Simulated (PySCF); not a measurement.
Lowest singlet excitation (eV) of eight silicon and germanium compounds: TDDFT-PBE beside TDDFT-CAM-B3LYP, computed with PySCF for isolated molecules in the bases named; differences from unrounded values. The eight are the first of their class met in an unordered collection, after screening for sound electronic states; none was chosen by its value. Each molecule has one DFT geometry for both levels.

```
molecule                                                                basis  TDDFT-CAM-B3LYP  TDDFT-PBE  difference
------------------------------------------------------------------  ---------  ---------------  ---------  ----------
C2H8GeSe, SMILES CC[Se][GeH3]                                       def2-SVPD             4.73       4.32       -0.42
CH11NSi3, SMILES C[SiH2]N[SiH2][SiH3]                               def2-SVPD             5.80       4.96       -0.83
[(E)-2-silylethenyl]silane (C2H8Si2), SMILES [SiH3]/C=C/[SiH3]      def2-SVPD             5.94       5.51       -0.43
BrFH2O2Si, SMILES [Si](O)(F)(O)Br                                   def2-SVPD             7.30       6.28       -1.02
C₃H₅ClOSi, SMILES [Si@@H]1(Cl)C=COC1                                def2-SVPD             5.92       5.29       -0.63
chloro(chlorosilyloxy)silane (Cl₂H₄OSi₂), SMILES Cl[SiH2]O[SiH2]Cl  def2-SVPD             7.77       6.65       -1.12
C2H5ClSi2, SMILES C#C[Si@@H]([SiH3])Cl                              def2-SVPD             5.55       5.02       -0.54
FH₃O₂SeSi, SMILES O[Si](O)(F)[SeH]                                  def2-SVPD             5.48       5.17       -0.32
```

TDDFT-PBE lies below TDDFT-CAM-B3LYP in 8 and above it in 0 of the eight; the mean signed difference is -0.66 and the largest -1.12 eV.
